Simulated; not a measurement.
Species: F4+. Configuration: [He] 2s2 3p1 (not the ground configuration).

Method: scalar-relativistic Kohn-Sham, HCTH/407, spin-polarised, spherical densities, point nucleus; open shells are filled with parallel spins first; computed with a radial shooting solver on a logarithmic mesh with Libxc functionals.

Energy parts (hartree):
| part | energy |
|---|---|
| total | -89.71408 |
| kinetic | 89.68139 |
| electron-nucleus | -194.08481 |
| Hartree | 21.79189 |
| exchange-correlation | -7.10256 |

Orbitals (lengths in bohr, moments of r in powers of bohr; r(max) is where P^2 peaks):
orbital  occ.  eigenvalue (hartree)   <1/r>  r(max)    <r^2>
1s up       1             -29.44549   8.656  0.1145  0.04137
1s down     1             -29.43297   8.661  0.1144  0.04129
2s up       1              -4.78265   1.810  0.6811   0.7680
2s down     1              -4.77597   1.796  0.6846   0.7734
2p up       0              -4.17507   1.731  0.5785   0.6590
2p down     0              -4.15433   1.719  0.5845   0.6664
3s up       0              -1.66712  0.6718   1.973    4.991
3s down     0              -1.31305  0.8905   1.743    3.174
3p up       1              -1.49615  0.6422   1.985    5.150
3p down     0              -1.14212  0.8626   1.725    3.076
3d up       0              -1.31435  0.6061   1.718    4.389
3d down     0              -1.11271  0.7498   1.495    2.534
4f up       0              -0.64195  0.3107   3.137    14.95

The highest occupied level is 3p up at -40.712 eV. The configuration is held as typed, so some empty levels lie below it. Summed over all electrons, <r^2> = 6.774 bohr^2, which gives a Langevin (diamagnetic) susceptibility term of -5.37 x 10^-6 cm^3/mol.

The run behind this took 0.13 s (wall time) on one thread (processor not recorded).
